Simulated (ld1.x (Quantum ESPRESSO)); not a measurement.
## How hard is this Rb TM potential?

```json
{
  "Element": "rubidium (Rb)",
  "Generator": "ld1.x (Quantum ESPRESSO) 7.5",
  "Type": "norm-conserving Troullier–Martins (Kleinman–Bylander form)",
  "Functional": "PBE",
  "Relativity": "fully relativistic",
  "Frozen core": "[Ar] 3d10 4s2",
  "Valence charge": "7",
  "Reference configuration": "4p6 4d0 5s0 5p0 (charge +1)",
  "Partial waves": "4p (bound): rc 1.80 bohr; 4d (bound, empty): rc 2.90 bohr; 5s (bound, empty): rc 4.10 bohr",
  "Local potential": "the s channel",
  "Core correction": "Bessel-smoothed model core inside 1.55 bohr"
}
```

Open shells are filled in proportion to 2j + 1 (rel_dist='average').

The pseudo-atom Hamiltonian at the reference potential is diagonalised in spherical Bessel functions j_l(qr) that vanish at 20 bohr, with q² up to the cutoff. All-electron valence levels (Ry): 4p1/2 -1.6351, 5p1/2 -0.2684, 4p3/2 -1.5699, 5p3/2 -0.2625, 4d3/2 -0.2764, 4d5/2 -0.2742, 5s -0.4445.

Task: How do the lowest levels (Ry) of each channel move with the cutoff, and are there ghosts?

Result:

| cutoff (Ry) | p1/2 #1 | p1/2 #2 | p3/2 #1 | p3/2 #2 | p3/2 #3 | d3/2 #1 | d5/2 #1 | d5/2 #2 | s #1 | f #1 | Σ f·Δε (mRy) |
| --- | --- | --- | --- | --- | --- | --- | --- | --- | --- | --- | --- |
| 8 | -1.5647 | -0.2382 | -1.5131 | -0.2352 | -0.0823 | -0.2474 | -0.2467 | -0.0834 | -0.4444 | -0.0444 | 368.3 |
| 10 | -1.6097 | -0.2389 | -1.5476 | -0.2358 | -0.0825 | -0.2635 | -0.2621 | -0.0860 | -0.4444 | -0.0444 | 140.3 |
| 15 | -1.6222 | -0.2392 | -1.5555 | -0.2360 | -0.0825 | -0.2751 | -0.2730 | -0.0877 | -0.4445 | -0.0444 | 83.7 |
| 18 | -1.6236 | -0.2392 | -1.5577 | -0.2360 | -0.0825 | -0.2763 | -0.2741 | -0.0879 | -0.4445 | -0.0444 | 72.2 |
| 25 | -1.6312 | -0.2394 | -1.5662 | -0.2363 | -0.0826 | -0.2764 | -0.2742 | -0.0879 | -0.4445 | -0.0444 | 22.8 |
| 30 | -1.6339 | -0.2395 | -1.5689 | -0.2363 | -0.0826 | -0.2764 | -0.2742 | -0.0879 | -0.4445 | -0.0444 | 6.9 |
| 35 | -1.6347 | -0.2395 | -1.5695 | -0.2364 | -0.0826 | -0.2764 | -0.2742 | -0.0879 | -0.4445 | -0.0444 | 2.5 |
| 45 | -1.6348 | -0.2395 | -1.5696 | -0.2364 | -0.0826 | -0.2764 | -0.2742 | -0.0879 | -0.4445 | -0.0444 | 2.0 |
| 50 | -1.6349 | -0.2395 | -1.5697 | -0.2364 | -0.0826 | -0.2764 | -0.2742 | -0.0879 | -0.4445 | -0.0444 | 1.6 |
| 60 | -1.6350 | -0.2395 | -1.5699 | -0.2364 | -0.0826 | -0.2764 | -0.2742 | -0.0879 | -0.4445 | -0.0444 | 0.5 |
| 70 | -1.6351 | -0.2395 | -1.5699 | -0.2364 | -0.0826 | -0.2764 | -0.2742 | -0.0879 | -0.4445 | -0.0444 | 0.1 |
| 400 | -1.6351 | -0.2395 | -1.5700 | -0.2364 | -0.0826 | -0.2764 | -0.2742 | -0.0879 | -0.4445 | -0.0444 | 0.0 |

Result: no extra level below or beside the all-electron valence levels (p1/2, p3/2, d3/2, d5/2, s, f tested); 10 mRy is reached at 30 Ry and 1 mRy at 55 Ry.

The calculation behind this took 2.4 s (wall time) on one thread (processor not recorded).
